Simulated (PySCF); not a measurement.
GeH₃N, neutral, multiplicity 1. Atoms are numbered in the order given.

```xyz
5

Ge     0.0516    -0.4154     0.0000
H     -1.5501    -0.5430     0.0000
N     -0.0112     1.4127     0.0000
H     -0.8497     1.9727     0.0000
H      0.8260     1.9751     0.0000
```

Geometry optimised at B3LYP-D3(BJ)/def2-TZVP.

These are ωB97X/def2-TZVPD run with PySCF values and carry that method's errors.

Atomic charges (e):

```tsv
atom	meta-Löwdin	IAO
Ge1	0.28	0.35
H2	-0.12	-0.14
N3	-0.62	-0.74
H4	0.23	0.27
H5	0.23	0.27
```
